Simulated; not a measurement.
The gradient vanishes at this geometry of [GeH3]− (point group D3h).

```xyz
4

Ge     0.0000     0.0000     0.0000
H     -0.7595     0.0000     1.3155
H     -0.7595     0.0000    -1.3155
H      1.5191     0.0000     0.0000
```
Charge -1, spin multiplicity 1.

### Question
Is this stationary point a minimum or a saddle point for frozen-core MP2/def2-TZVPD, restricted? Give the evidence from the Hessian.

### Answer
First-order saddle, 992i cm⁻¹. Modes (cm⁻¹): 992i, 819, 819, 2224, 2224, 2225. The lowest imaginary mode moves mainly H2, H3, H4. Stepping along it and relaxing lowers the energy by 34.2 kcal/mol: the bonds are kept, in a shape that is pyramidal, angles summing to 280° (that point against this one: Ge–H 1.60 against 1.52 Å; sorted bond angles differing by up to 27°), and the point group is then C3v (minimum).
